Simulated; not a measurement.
Cost and result for the atomization energy of `OC1BC1` (9 atoms, 9 bonds).

```xyz
9

O     1.0098    1.3443   -0.3418
C     0.5676    0.1517    0.2345
B     0.1598   -1.0411   -0.6234
C    -0.9040   -0.2959    0.1775
H     0.7115    2.0715    0.2127
H     1.0082   -0.0841    1.2069
H     0.4007   -1.8032   -1.4967
H    -1.5833    0.2526   -0.4788
H    -1.3704   -0.5958    1.1092
```

Charge 0, multiplicity 1. Geometry: relaxed with PBE0-D4/def2-TZVP. It is one conformer, not always the lowest. Program: an electronic-structure code. All runs use 2 threads of an Arm Neoverse V1 on a shared host. Times are those of one run each, without the atoms' runs, and a repeat can differ threefold. Electronic energies, without spin–orbit coupling; frozen cores. CCSD(T)/CBS adds CCSD(T) − MP2 in def2-TZVPP to the MP2 limit, and its time is that of the two runs behind it. T1 = 0.011.

CCSD(T)/CBS is a level of theory with its own doubt, some kJ/mol a heavy atom from the limit and from the frozen cores, so smaller differences don't rank the functionals.

```
                             level  functions  wall time
            LDA (SPW92)/def2-TZVPP        194      1.2 s
              revPBE-D4/def2-TZVPP        194      2.1 s
               BHLYP-D4/def2-TZVPP        194      2.5 s
                PBE0-D4/def2-TZVPP        194      2.7 s
                  CCSD(T)/def2-SVP         81      2.8 s
             r2SCANh-D4/def2-TZVPP        194      4.6 s
               PBE-QIDH/def2-TZVPP        194      4.8 s
r2SCAN-D4/def2-TZVPP (with forces)        194      4.9 s
                 B2PLYP/def2-TZVPP        194        5 s
                 B97M-V/def2-TZVPP        194        9 s
                    MP2/def2-QZVPP        378       25 s
                CCSD(T)/def2-TZVPP        194       66 s
                 CCSD(T)/CBS(def2)          –       91 s
```

**Question.** What atomization energy does each give, and how far from CCSD(T)/CBS? (Estimate.)

**Answer.** Computed: 
```json
{"level": "LDA (SPW92)/def2-TZVPP", "atomization (kcal/mol)": "953.4", "difference from CCSD(T)/CBS": "134.9", "per bond": "15.0"}
{"level": "revPBE-D4/def2-TZVPP", "atomization (kcal/mol)": "823.1", "difference from CCSD(T)/CBS": "4.6", "per bond": "0.5"}
{"level": "BHLYP-D4/def2-TZVPP", "atomization (kcal/mol)": "796.5", "difference from CCSD(T)/CBS": "-22.0", "per bond": "-2.4"}
{"level": "PBE0-D4/def2-TZVPP", "atomization (kcal/mol)": "829.9", "difference from CCSD(T)/CBS": "11.4", "per bond": "1.3"}
{"level": "CCSD(T)/def2-SVP", "atomization (kcal/mol)": "780.8", "difference from CCSD(T)/CBS": "-37.7", "per bond": "-4.2"}
{"level": "r2SCANh-D4/def2-TZVPP", "atomization (kcal/mol)": "822.5", "difference from CCSD(T)/CBS": "4.0", "per bond": "0.4"}
{"level": "PBE-QIDH/def2-TZVPP", "atomization (kcal/mol)": "820.8", "difference from CCSD(T)/CBS": "2.3", "per bond": "0.2"}
{"level": "r2SCAN-D4/def2-TZVPP (with forces)", "atomization (kcal/mol)": "827.9", "difference from CCSD(T)/CBS": "9.4", "per bond": "1.0"}
{"level": "B2PLYP/def2-TZVPP", "atomization (kcal/mol)": "814.5", "difference from CCSD(T)/CBS": "-4.0", "per bond": "-0.5"}
{"level": "B97M-V/def2-TZVPP", "atomization (kcal/mol)": "826.1", "difference from CCSD(T)/CBS": "7.6", "per bond": "0.8"}
{"level": "MP2/def2-QZVPP", "atomization (kcal/mol)": "828.2", "difference from CCSD(T)/CBS": "9.7", "per bond": "1.1"}
{"level": "CCSD(T)/def2-TZVPP", "atomization (kcal/mol)": "797.9", "difference from CCSD(T)/CBS": "-20.6", "per bond": "-2.3"}
{"level": "CCSD(T)/CBS(def2)", "atomization (kcal/mol)": "818.5", "difference from CCSD(T)/CBS": "0.0", "per bond": "0.0"}
```

In def2-TZVPP, CCSD(T) changes the Hartree–Fock value by +201.5 kcal/mol (the triples alone add +12.2 kcal/mol) and MP2 changes it by +219.6 kcal/mol; breaking electron pairs costs correlation energy, which Hartree–Fock lacks. Leaving LDA and LC-ωPBE aside and taking each functional with its dispersion term where it has one, the values, not all of them listed here, spread over 49.7 kcal/mol, from BHLYP-D4 to PBE-D4. LDA lies +110.2 kcal/mol from PBE without D4, its usual overbinding. From r2SCAN to r2SCAN0 (25 % exact exchange), in def2-TZVPP and without D4, the atomization energy moves by −13.2 kcal/mol: exact exchange takes away binding that semilocal exchange gives to molecules.
